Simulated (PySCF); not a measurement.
Al2(mu-OMe)2(OH)4 (C2H10Al2O6), SMILES C[O][Al]([OH])[OH].C[O][Al]([OH])[OH] (of the two monomers; the molecule is their bridged dimer), neutral, multiplicity 1. Atoms are numbered in the order given.

```xyz
20

Al    -0.0028    -0.0070     1.4026
Al     0.0028     0.0070    -1.4026
O     -0.5135     1.0880     0.0075
C     -0.6037     2.5096     0.0223
H     -0.0875     2.8998     0.9123
H     -1.6594     2.8223     0.0392
H     -0.1190     2.9160    -0.8788
O      1.2643     0.8028     2.2233
H      1.3738     0.7329     3.1753
O     -1.1902    -0.7711     2.3717
H     -1.9876    -1.1944     2.0446
O      0.5135    -1.0880    -0.0075
C      0.6037    -2.5096    -0.0223
H      0.0875    -2.8998    -0.9123
H      0.1190    -2.9160     0.8788
H      1.6594    -2.8223    -0.0392
O      1.1902     0.7711    -2.3717
H      1.9876     1.1944    -2.0446
O     -1.2643    -0.8028    -2.2233
H     -1.3738    -0.7329    -3.1753
```
Charge 0, spin multiplicity 1.

The structure is a stationary point at B3LYP-D3(BJ)/def2-SVP. The isomer is the one that the SMILES or the coordinates give; other isomers of the formula were not compared. The values are those of a single conformer.

All values below come from r2SCAN/def2-SVP in PySCF.

ESP charges are fitted to the potential on shells at 1.4 to 2.0 van der Waals radii. Atomic charges (e):

| atom | meta-Löwdin | Mulliken | Löwdin | ESP fit | IAO |
|---|---|---|---|---|---|
| Al1 | 1.17 | 0.94 | 0.36 | 1.15 | 1.30 |
| Al2 | 1.17 | 0.94 | 0.36 | 1.15 | 1.30 |
| O3 | -0.60 | -0.68 | -0.20 | -0.46 | -0.63 |
| C4 | -0.06 | 0.18 | 0.10 | -0.23 | -0.18 |
| H5 | 0.11 | 0.06 | 0.03 | 0.14 | 0.15 |
| H6 | 0.11 | 0.05 | 0.02 | 0.13 | 0.14 |
| H7 | 0.11 | 0.04 | 0.02 | 0.13 | 0.14 |
| O8 | -0.74 | -0.49 | -0.26 | -0.85 | -0.82 |
| H9 | 0.33 | 0.20 | 0.09 | 0.43 | 0.35 |
| O10 | -0.74 | -0.50 | -0.25 | -0.86 | -0.81 |
| H11 | 0.32 | 0.20 | 0.08 | 0.42 | 0.35 |
| O12 | -0.60 | -0.68 | -0.20 | -0.46 | -0.63 |
| C13 | -0.06 | 0.18 | 0.10 | -0.23 | -0.18 |
| H14 | 0.11 | 0.06 | 0.03 | 0.14 | 0.15 |
| H15 | 0.11 | 0.04 | 0.02 | 0.13 | 0.14 |
| H16 | 0.11 | 0.05 | 0.02 | 0.13 | 0.14 |
| O17 | -0.74 | -0.50 | -0.25 | -0.86 | -0.81 |
| H18 | 0.32 | 0.20 | 0.08 | 0.42 | 0.35 |
| O19 | -0.74 | -0.49 | -0.26 | -0.85 | -0.82 |
| H20 | 0.33 | 0.20 | 0.09 | 0.43 | 0.35 |
